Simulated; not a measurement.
Species: C4H8N, charge 0, multiplicity 2. It need not be the lowest isomer of its formula. 
Geometry from a B3LYP-D3(BJ)/def2-TZVP optimisation:
```
C
H 1 1.0999
N 1 1.4168 2 111.42
H 3 1.0266 1 107.38 2 -53.63
C 1 1.5426 2 111.37 3 134.31
H 5 1.0893 1 117.54 2 -29.99
H 5 1.0903 6 109.23 1 125.86
C 5 1.5477 6 117.90 7 129.46
H 8 1.0887 5 117.35 6 -100.93
H 8 1.0903 9 108.74 5 -128.40
C 8 1.5468 9 116.83 10 -127.40
H 11 1.0890 8 118.80 9 101.99
H 11 1.0899 12 109.53 8 130.41
```
Charge 0, spin multiplicity 2.

Basis-set convergence of Hartree-Fock and MP2 correlation energies (hartree) with the program. Valence correlation only, unless marked. UHF or UKS for open shells. No spin-orbit coupling. No relativistic terms.

```
basis    functions       E(HF)  E(corr, MP2)
-------  ---------  ----------  ------------
cc-pVDZ        110  -210.51950      -0.69386
cc-pVTZ        262  (withheld)    (withheld)
```

Question: Fill in the missing entries.

Answer: 
- cc-pVTZ, E(HF): -210.57671
- cc-pVTZ, E(corr, MP2): -0.85265
